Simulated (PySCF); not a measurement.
PySCF 2.14 calculation with PBE0/pcSseg-1 with gauge-including orbitals and GFN2-xTB structure; one conformer, no solvent model, non-relativistic, equivalent nuclei averaged.

Shifts are taken against calculated references (same method and geometry level): 1H (σ = 31.72 ppm) and 13C (σ = 186.93 ppm) against TMS. Acid and N–H amide carbonyl carbons lie up to 10 ppm further downfield in solution (hydrogen bonding). Shifts are as computed. Against solution values, carbons near 30 ppm lie about +3 ppm off and those near 130 ppm about +5 ppm. Of 1211 compounds with measured shifts, 218 miss one by over three times the rms of a fit or turn the order of signals round; such compounds aren't used in these exercises. OH and NH positions are gas-phase values without hydrogen bonding to other molecules.

(1) Order these molecules by the shift of their most shielded carbon-bound hydrogen, lowest δ first.
A. O=CO[SiH2]CF
B. O=CN[C@]12C=C[C@@]1([SiH3])C=C2
C. COC(=O)[SiH2]F
D. [H]/N=C\C#CC(F)=C(F)F
E. O=C(O)C[SiH2]F
F. C#CCCF

(2) Order these molecules by the shift of their most deshielded carbon, lowest δ first.
A. COC(=O)[SiH2]F
B. C#CCCF
C. O=C(O)C[SiH2]F
D. O=CO[SiH2]CF

(3) How many 13C and 1H signals does each give (equivalence by symmetry and fast rotation, but not about amide C–N or C=N bonds)? `O=CN[C@]12C=C[C@@]1([SiH3])C=C2`, `O=C(O)C[SiH2]F`, `[H]/N=C\C#CC(F)=C(F)F`, `COC(=O)[SiH2]F`, `C#CCCF`, `O=CO[SiH2]CF`

Answers

(1) F (1.38 ppm, hydrogen on a terminal alkyne carbon), E (2.55 ppm, hydrogen on an sp3 CH2 bonded to Si, α to a carbonyl), C (4.00 ppm, hydrogen on a methyl carbon bonded to O), A (5.19 ppm, hydrogen on an sp3 CH2 bonded to F and Si), B (6.66 ppm, hydrogen on an alkene CH), D (8.13 ppm, hydrogen on a C=N carbon).

(2) B (85.1 ppm, sp3 CH2 bonded to F), D (164.8 ppm, carbonyl carbon), C (173.4 ppm, carboxylic acid carbon), A (185.4 ppm, carbonyl carbon).

(3) O=CN[C@]12C=C[C@@]1([SiH3])C=C2: 5 C, 5 H; O=C(O)C[SiH2]F: 2 C, 3 H; [H]/N=C\C#CC(F)=C(F)F: 5 C, 2 H; COC(=O)[SiH2]F: 2 C, 2 H; C#CCCF: 4 C, 3 H; O=CO[SiH2]CF: 2 C, 3 H.

Cost: 6 timed runs behind this (PBE0/pcSseg-1 NMR shielding; inputs of 10 to 19 atoms) took 13 to 61 s of wall time each (median 19 s), on one thread of various Arm Neoverse processors (where recorded). Some hosts were shared, so the times are rough.
